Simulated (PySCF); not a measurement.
Geometry (Å), atoms numbered from 1 in this order:
```xyz
26

Ga    0.0174    0.0144   -0.5678
As   -0.0443   -0.0471    2.1859
H    -1.0796    0.7390    2.9641
H     1.1437    0.4064    3.0099
H    -0.2546   -1.3528    2.9245
C     2.0075   -0.0414   -0.7369
C     2.6733   -1.2853   -0.1595
H     2.4378    0.8729   -0.2925
H     2.2286    0.0336   -1.8180
H     3.7675   -1.2954   -0.3055
H     2.5027   -1.3779    0.9280
H     2.2797   -2.2087   -0.6146
C    -0.9236    1.7668   -0.7582
C    -0.2039    2.9559   -0.1314
H    -1.9471    1.6752   -0.3550
H    -1.0560    1.9377   -1.8427
H    -0.7408    3.9098   -0.2749
H    -0.0746    2.8322    0.9588
H     0.8070    3.0887   -0.5498
C    -1.0256   -1.6681   -0.8358
C    -2.4424   -1.6479   -0.2724
H    -0.4584   -2.5245   -0.4316
H    -1.0616   -1.8378   -1.9281
H    -2.9997   -2.5792   -0.4743
H    -2.4495   -1.5110    0.8237
H    -3.0375   -0.8202   -0.6915
```

Geometry: PBE0-D3(BJ)/def2-SVP; GIAO shifts from PySCF 2.14, gas phase, non-relativistic, averaged over equivalent atoms.

At B3LYP/pcSseg-1 (pcSseg-2 on Ga) (296 basis functions):
```tsv
atoms	δ (ppm)
Ga1	571.5
As2	114.5
H3/H4/H5	3.12
H10/H11/H12/H17/H18/H19/H24/H25/H26	1.12
H8/H9/H15/H16/H22/H23	0.40
C7/C14/C21	15.3
C6/C13/C20	5.8
```

Scale: 71Ga (1798.95 ppm) against [Ga(H2O)6]3+; AsH3 for 75As (1863.78 ppm); 1H (31.38 ppm) and 13C (179.24 ppm) against TMS (reference shieldings calculated alike).

What do these become at PBE0/pcSseg-1 (pcSseg-2 on Ga)?

Answers


```json
{"atoms": "Ga1", "δ at PBE0/pcSseg-1 (pcSseg-2 on Ga)": "547.3", "change": "-24.2"}
{"atoms": "As2", "δ at PBE0/pcSseg-1 (pcSseg-2 on Ga)": "110.5", "change": "-4.0"}
{"atoms": "H3/H4/H5", "δ at PBE0/pcSseg-1 (pcSseg-2 on Ga)": "3.20", "change": "+0.08"}
{"atoms": "H10/H11/H12/H17/H18/H19/H24/H25/H26", "δ at PBE0/pcSseg-1 (pcSseg-2 on Ga)": "1.08", "change": "-0.04"}
{"atoms": "H8/H9/H15/H16/H22/H23", "δ at PBE0/pcSseg-1 (pcSseg-2 on Ga)": "0.34", "change": "-0.06"}
{"atoms": "C7/C14/C21", "δ at PBE0/pcSseg-1 (pcSseg-2 on Ga)": "14.6", "change": "-0.7"}
{"atoms": "C6/C13/C20", "δ at PBE0/pcSseg-1 (pcSseg-2 on Ga)": "3.9", "change": "-1.9"}
```

Shifts are taken against calculated references (same method and geometry level): 71Ga (σref 1817.03) vs [Ga(H2O)6]3+; 75As (σref 1910.42) against AsH3; TMS for 1H (σref 31.27), 13C (σref 184.41).

The largest change is at Ga1 (Ga bonded to 3 C, As). Cost: 296 basis functions.

Relativistic effects, spin–orbit coupling among them, are left out; they matter for As, Ga and for the light atoms bonded to it.

Wall times with 26 atoms in the input: B3LYP/pcSseg-1 Ga:pcSseg-2 NMR shielding, 1.9 min; PBE0/pcSseg-1 Ga:pcSseg-2 NMR shielding, 2.6 min. They ran on 2 threads of Intel Xeon Platinum 8175M. The times give a sense of scale, and aren't a controlled comparison. The hosts were shared with other jobs.
